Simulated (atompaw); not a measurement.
**Plane-wave convergence, PAW (atompaw) potential for Rb (Z = 37)**

atompaw 4.2.0.5 input, output lines left out:

```
Rb 37
GGA-PBESOL scalarrelativistic loggrid 1500 logderivrange -4 5 226
5 5 4 0 0 0
5 0 0
5 1 1
4 2 0
0 0 0
c
c
c
v
v
c
c
v
v
c
v
2
3.00 2.30 2.15 2.90
n
n
y
0.8
n
custom rrkj gramschmidtortho sinc
bessel
2.25
2.30
2.05
2.45
3.00
3.00
```

The pseudo-atom Hamiltonian at the reference potential is diagonalised in spherical Bessel functions j_l(qr) that vanish at 20 bohr, with q² up to the cutoff. All-electron valence levels (Ry): 4s -2.4529, 5s -0.2092, 4p -1.2799, 5p -0.0975, 4d -0.0437.

Task: How do the lowest levels (Ry) of each channel move with the cutoff, and are there ghosts?

Result:

| cutoff (Ry) | s #1 | s #2 | s #3 | p #1 | p #2 | d #1 | d #2 | f #1 | f #2 | Σ f·Δε (mRy) |
| --- | --- | --- | --- | --- | --- | --- | --- | --- | --- | --- |
| 8 | -2.4485 | -0.2028 | -0.0204 | -1.2237 | -0.0922 | -0.0422 | 0.0414 | 0.0533 | 0.1641 | 351.2 |
| 12 | -2.4527 | -0.2076 | -0.0223 | -1.2669 | -0.0954 | -0.0431 | 0.0402 | 0.0533 | 0.1641 | 80.5 |
| 18 | -2.4528 | -0.2092 | -0.0230 | -1.2794 | -0.0972 | -0.0431 | 0.0402 | 0.0533 | 0.1641 | 3.6 |
| 21 | -2.4529 | -0.2092 | -0.0231 | -1.2797 | -0.0973 | -0.0431 | 0.0402 | 0.0533 | 0.1641 | 1.4 |
| 30 | -2.4529 | -0.2092 | -0.0231 | -1.2798 | -0.0973 | -0.0431 | 0.0402 | 0.0533 | 0.1640 | 0.6 |
| 40 | -2.4529 | -0.2092 | -0.0231 | -1.2799 | -0.0973 | -0.0431 | 0.0402 | 0.0533 | 0.1640 | 0.1 |
| 400 | -2.4529 | -0.2092 | -0.0231 | -1.2799 | -0.0973 | -0.0431 | 0.0402 | 0.0533 | 0.1640 | 0.0 |

Result: no extra level below or beside the all-electron valence levels (s, p, d, f tested); 10 mRy is reached at 18 Ry and 1 mRy at 30 Ry.

Cost: the atompaw run behind this took 7.1 s on one thread (processor not recorded).
